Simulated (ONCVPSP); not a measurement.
**Plane-wave convergence, ONCV potential for Rh (Z = 45)**

| Quantity | Value |
| --- | --- |
| Element | rhodium |
| Generator | ONCVPSP 4.0.1 |
| Type | optimised norm-conserving Vanderbilt (ONCV) |
| Functional | LDA (Perdew-Zunger) |
| Relativity | scalar-relativistic |
| Frozen core | [Ar] 3d10 |
| Valence charge | 17 |
| Reference configuration | 4s2 4p6 4d8 5p1 |
| Partial waves | 4s: rc 1.50 bohr, ncon 4, nbas 8, qcut 10.3 1/bohr, 1 projector; 4p+5p: rc 2.10 bohr, ncon 4, nbas 7, qcut 7.1 1/bohr, 2 projectors; 4d: rc 1.95 bohr, ncon 4, nbas 9, qcut 7.8 1/bohr, 2 projectors, debl 2.4 Ha |
| Local potential | polynomial inside 1.05 bohr (lpopt 5, dvloc0 0 Ha) |
| Core correction | Teter function, fcfact 5.75, rcfact 1.2 |

Problem. For each optimised wave give the share of its norm inside rc, the residual kinetic energy above qcut (Ha) and the cutoffs (Ha) for errors of 10, 1, 0.1 and 0.01 mHa per electron.

Solution.

```json
{"wave": "4s", "norm inside rc": "0.926", "residual KE": "3.7e-08", "10 mHa": "24.7", "1 mHa": "31.7", "0.1 mHa": "37.4", "0.01 mHa": "42.2"}
{"wave": "4p", "norm inside rc": "0.982", "residual KE": "1.1e-07", "10 mHa": "12.8", "1 mHa": "16.2", "0.1 mHa": "19.1", "0.01 mHa": "21.5"}
{"wave": "5p", "norm inside rc": "0.045", "residual KE": "8.4e-09", "10 mHa": "8.0", "1 mHa": "12.2", "0.1 mHa": "15.8", "0.01 mHa": "18.8"}
{"wave": "4d", "norm inside rc": "0.757", "residual KE": "1.1e-06", "10 mHa": "17.4", "1 mHa": "21.8", "0.1 mHa": "25.1", "0.01 mHa": "27.9"}
{"wave": "d projector 2", "norm inside rc": "0.146", "residual KE": "7.4e-06", "10 mHa": "18.2", "1 mHa": "23.1", "0.1 mHa": "26.7", "0.01 mHa": "30.5"}
```

The occupied waves need 32 Ha and 37 Ha for 1 and 0.1 mHa. 2 of 4 tests not solved or not reliable.

The ONCVPSP run behind this took 3.4 s (wall time) on one thread (processor not recorded).
